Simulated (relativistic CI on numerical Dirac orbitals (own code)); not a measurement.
**Energy levels of Bk⁵⁸⁺**

Method of calculation: Dirac-Coulomb-Breit CI, KLI orbitals optimised for each configuration, model QED (radiative potential, 1s self-energy scaled to tabulated hydrogen-like ionisation energies), unscaled Slater integrals (own radial code, finite nucleus).

Configurations in the expansion (outside the closed core [Ar] 3d10): 4s2 4p6 4d3, 4s2 4p6 4d2 4f, 4s2 4p5 4d4, 4s 4p6 4d4, 4s 4p6 4d3 4f, 4s2 4p6 4d 4f 5s, 4s2 4p6 4d2 5s, 4s2 4p6 4d2 5p, 4s2 4p6 4d2 5d, 4s2 4p5 4d3 5s, 4s2 4p6 4d 4f2, 4s2 4p6 4f3, 4s 4p6 4d 4f3, 4s2 4p6 4f2 5s, 4s2 4p6 4f2 5p, 4s2 4p6 4d 5s2, 4s2 4p6 4f 5s2, 4s 4p6 4d 4f 5s2, 4s2 4p6 5s2 5p. Double excitations out of closed p, d and f shells are left out; levels of such configurations are missing from the list, as are those of other unlisted configurations, and high levels can miss mixing partners. These lack a partner that the ground configuration has and come out too high: 4s2 4p6 4d2 5d, 4s2 4p5 4d3 5s.

The lowest level is 4s2 4p6 4d3 2D_3/2, with 42 % of that term; Hund's rules for 4s2 4p6 4d3 give 4F with J = 3/2, of which the calculation keeps J, while another term leads.

```csv
No.,Configuration,Term,J,E (10³ cm⁻¹),%,Next component (%),Lifetime (s),jj configuration (%)
1,4s2 4p6 4d3,2D,3/2,0.0,42,39 4F,,4d3/2^3 (99)
2,4s2 4p6 4d3,4F,5/2,581.7,79,19 2D,2.36e-07,4d3/2^2 4d5/2 (100)
3,4s2 4p6 4d3,4P,3/2,607.0,38,34 4F,3.04e-07,4d3/2^2 4d5/2 (100)
4,4s2 4p6 4d3,4P,1/2,633.6,56,44 2P,8.17e-07,4d3/2^2 4d5/2 (100)
5,4s2 4p6 4d3,2H,9/2,634.2,49,41 2G,,4d3/2^2 4d5/2 (100)
6,4s2 4p6 4d3,2G,7/2,635.0,50,26 4F,1.51e-04,4d3/2^2 4d5/2 (99)
7,4s2 4p6 4d3,2D,5/2,748.8,51,24 2F,3.53e-06,4d3/2^2 4d5/2 (99)
8,4s2 4p6 4d3,4F,7/2,1204.6,72,26 2G,1.40e-07,4d3/2 4d5/2^2 (100)
9,4s2 4p6 4d3,4F,9/2,1231.9,48,40 2H,2.37e-07,4d3/2 4d5/2^2 (99)
10,4s2 4p6 4d3,4P,3/2,1248.3,40,36 2D,1.29e-07,4d3/2 4d5/2^2 (100)
11,4s2 4p6 4d3,2P,1/2,1263.5,56,44 4P,1.90e-07,4d3/2 4d5/2^2 (100)
12,4s2 4p6 4d3,4P,5/2,1265.4,47,31 2D,2.21e-07,4d3/2 4d5/2^2 (99)
13,4s2 4p6 4d3,2H,11/2,1279.1,100,,6.22e-07,4d3/2 4d5/2^2 (100)
14,4s2 4p6 4d3,2F,7/2,1315.7,74,24 2G,4.91e-07,4d3/2 4d5/2^2 (99)
15,4s2 4p6 4d3,2F,5/2,1315.8,45,41 2D,3.80e-07,4d3/2 4d5/2^2 (99)
16,4s2 4p6 4d3,2D,3/2,1410.7,84,12 2P,2.93e-07,4d3/2 4d5/2^2 (99)
17,4s2 4p6 4d3,2G,9/2,1853.5,47,42 4F,1.25e-07,4d5/2^3 (99)
18,4s2 4p6 4d3,2P,3/2,1912.3,45,36 2D,1.21e-07,4d5/2^3 (99)
19,4s2 4p6 4d3,2D,5/2,1959.0,57,21 2F,1.09e-07,4d5/2^3 (99)
20,4s2 4p5 4d4,4P°,3/2,2010.2,20,19 4D°,4.21e-11,4p3/2^3 4d3/2^4 (98)
21,4s2 4p5 4d4,4D°,5/2,2549.3,28,23 6D°,4.43e-11,4p3/2^3 4d3/2^3 4d5/2 (97)
22,4s2 4p5 4d4,4P°,1/2,2594.2,27,24 2P°,2.56e-11,4p3/2^3 4d3/2^3 4d5/2 (98)
23,4s2 4p5 4d4,2F°,7/2,2601.2,24,23 4D°,4.89e-11,4p3/2^3 4d3/2^3 4d5/2 (97)
24,4s2 4p5 4d4,2D°,3/2,2602.0,26,22 4F°,5.11e-11,4p3/2^3 4d3/2^3 4d5/2 (98)
25,4s2 4p5 4d4,4F°,9/2,2604.0,27,21 4G°,5.44e-11,4p3/2^3 4d3/2^3 4d5/2 (98)
26,4s2 4p5 4d4,4G°,11/2,2631.1,30,30 2H°,1.09e-10,4p3/2^3 4d3/2^3 4d5/2 (98)
27,4s2 4p5 4d4,2G°,7/2,2641.9,21,20 2F°,3.40e-11,4p3/2^3 4d3/2^3 4d5/2 (97)
28,4s2 4p5 4d4,2F°,5/2,2666.9,23,22 4F°,3.17e-11,4p3/2^3 4d3/2^3 4d5/2 (96)
29,4s2 4p5 4d4,4D°,3/2,2690.8,21,18 4P°,3.23e-11,4p3/2^3 4d3/2^3 4d5/2 (95)
30,4s2 4p5 4d4,4D°,5/2,2705.5,23,17 2D°,2.15e-11,4p3/2^3 4d3/2^3 4d5/2 (95)
31,4s2 4p5 4d4,2G°,9/2,2723.0,32,21 4F°,1.05e-10,4p3/2^3 4d3/2^3 4d5/2 (98)
32,4s2 4p5 4d4,2F°,7/2,2738.6,24,24 4F°,6.56e-11,4p3/2^3 4d3/2^3 4d5/2 (97)
33,4s2 4p5 4d4,2F°,5/2,2747.2,27,21 4G°,2.75e-12,4p3/2^3 4d3/2^3 4d5/2 (71)
34,4s2 4p5 4d4,2D°,3/2,2792.8,27,21 4F°,1.68e-12,4p3/2^3 4d3/2^3 4d5/2 (65)
35,4s2 4p5 4d4,4D°,1/2,2797.9,26,23 2P°,1.14e-12,4p3/2^3 4d3/2^3 4d5/2 (68)
36,4s2 4p6 4d2 4f,4H°,7/2,2913.9,45,40 2G°,3.68e-10,4d3/2^2 4f5/2 (98)
37,4s2 4p6 4d2 4f,4I°,9/2,2922.8,57,33 2H°,2.99e-10,4d3/2^2 4f5/2 (98)
38,4s2 4p6 4d2 4f,2P°,1/2,3051.7,32,18 4D°,4.36e-13,4d3/2^2 4f5/2 (67)
39,4s2 4p6 4d2 4f,2F°,5/2,3076.3,38,29 4G°,2.73e-10,4d3/2^2 4f5/2 (95)
40,4s2 4p6 4d2 4f,4G°,7/2,3116.4,14,13 2F°,3.79e-11,4p3/2^3 4d3/2^2 4d5/2^2 (49)
41,4s2 4p5 4d4,6D°,3/2,3136.7,15,13 4s2 4p6 4d2 4f 4P°,3.11e-11,4p3/2^3 4d3/2^2 4d5/2^2 (55)
42,4s2 4p6 4d2 4f,4F°,5/2,3137.6,15,14 4D°,2.29e-11,4d3/2^2 4f7/2 (59)
43,4s2 4p5 4d4,6D°,9/2,3149.3,23,12 4H°,8.67e-11,4p3/2^3 4d3/2^2 4d5/2^2 (80)
44,4s2 4p5 4d4,4D°,7/2,3154.5,20,19 6D°,1.93e-11,4p3/2^3 4d3/2^2 4d5/2^2 (79)
45,4s2 4p6 4d2 4f,4I°,11/2,3155.0,21,19 2H°,2.91e-11,4d3/2^2 4f7/2 (65)
46,4s2 4p6 4d2 4f,4H°,9/2,3159.8,15,14 4s2 4p5 4d4 4G°,2.77e-11,4p3/2^3 4d3/2^2 4d5/2^2 (49)
47,4s2 4p5 4d4,4P°,1/2,3179.1,32,28 4D°,6.41e-11,4p3/2^3 4d3/2^2 4d5/2^2 (99)
48,4s2 4p5 4d4,4G°,11/2,3191.6,31,26 4H°,4.82e-11,4p3/2^3 4d3/2^2 4d5/2^2 (92)
49,4s2 4p5 4d4,4F°,5/2,3200.2,22,22 6P°,5.69e-11,4p3/2^3 4d3/2^2 4d5/2^2 (97)
50,4s2 4p5 4d4,4F°,3/2,3207.7,31,18 2P°,1.59e-11,4p3/2^3 4d3/2^2 4d5/2^2 (81)
51,4s2 4p5 4d4,4I°,13/2,3215.2,45,44 4H°,7.50e-11,4p3/2^3 4d3/2^2 4d5/2^2 (99)
52,4s2 4p5 4d4,2G°,7/2,3222.7,22,21 4F°,2.69e-11,4p3/2^3 4d3/2^2 4d5/2^2 (92)
53,4s2 4p5 4d4,4G°,11/2,3230.0,29,26 2I°,1.17e-10,4p3/2^3 4d3/2^2 4d5/2^2 (97)
54,4s2 4p5 4d4,2G°,9/2,3237.6,32,19 6F°,5.54e-11,4p3/2^3 4d3/2^2 4d5/2^2 (96)
55,4s2 4p5 4d4,2K°,15/2,3238.0,54,45 4I°,5.88e-04,4p3/2^3 4d3/2^2 4d5/2^2 (100)
56,4s2 4p5 4d4,4F°,7/2,3238.0,28,16 4D°,1.50e-11,4p3/2^3 4d3/2^2 4d5/2^2 (91)
57,4s2 4p5 4d4,4F°,5/2,3242.9,21,20 2D°,3.14e-11,4p3/2^3 4d3/2^2 4d5/2^2 (97)
58,4s2 4p5 4d4,4D°,7/2,3255.0,28,11 2G°,5.28e-11,4p3/2^3 4d3/2^2 4d5/2^2 (66)
59,4s2 4p5 4d4,2H°,9/2,3260.7,37,20 4G°,2.50e-11,4p3/2^3 4d3/2^2 4d5/2^2 (94)
60,4s2 4p5 4d4,4P°,3/2,3262.5,17,17 6P°,1.42e-12,4p3/2^3 4d3/2^2 4d5/2^2 (75)
61,4s2 4p5 4d4,2F°,5/2,3272.0,32,14 4D°,5.18e-11,4p3/2^3 4d3/2^2 4d5/2^2 (94)
62,4s2 4p6 4d2 4f,2D°,3/2,3282.2,25,15 4F°,1.92e-13,4d3/2^2 4f5/2 (56)
63,4s2 4p5 4d4,2I°,13/2,3289.4,56,28 4H°,1.29e-10,4p3/2^3 4d3/2^2 4d5/2^2 (99)
64,4s2 4p5 4d4,2F°,5/2,3302.8,16,14 4D°,8.85e-13,4p3/2^3 4d3/2^2 4d5/2^2 (69)
65,4s2 4p5 4d4,4G°,9/2,3306.9,29,20 2G°,6.43e-12,4p3/2^3 4d3/2^2 4d5/2^2 (79)
66,4s2 4p5 4d4,2H°,11/2,3309.1,40,27 4H°,7.68e-12,4p3/2^3 4d3/2^2 4d5/2^2 (84)
67,4s2 4p5 4d4,4G°,7/2,3315.6,19,13 2F°,2.91e-12,4p3/2^3 4d3/2^2 4d5/2^2 (54)
68,4s2 4p5 4d4,2D°,3/2,3315.7,41,29 4F°,2.66e-12,4p3/2^3 4d3/2^2 4d5/2^2 (90)
69,4s2 4p6 4d2 4f,4G°,5/2,3321.4,27,23 2F°,1.62e-13,4d3/2^2 4f5/2 (56)
70,4s2 4p5 4d4,4G°,11/2,3344.1,39,24 2H°,4.34e-12,4p3/2^3 4d3/2^2 4d5/2^2 (82)
```

Energies count from the lowest computed level; ° marks odd parity; lifetimes are radiative, by E1, M1, E2, M2, E3 decay to levels of this space only; some are left blank where a channel outside the calculation adds to the decay or the decay crosses a small, uncertain gap. Filled j subshells are mostly left out of the jj labels.

The mean weight of the leading LS term, summed over parents, in these 70 levels is 36 %, and that of the leading jj configuration (from the same eigenvectors) 88 %, so jj coupling describes them better and the LS labels are nominal.

At this charge energies of transitions that change n are usually good to better than 1 %, and those within a shell (Δn = 0) to a few per cent.

LS names give the leading component of a level, which can be under half, so a name can repeat, a term be missing and a line seem to break the LS rules.

The run behind this took 1.5 s of wall time on one thread of Arm Neoverse V2. The host was shared with other jobs, which can slow a run.
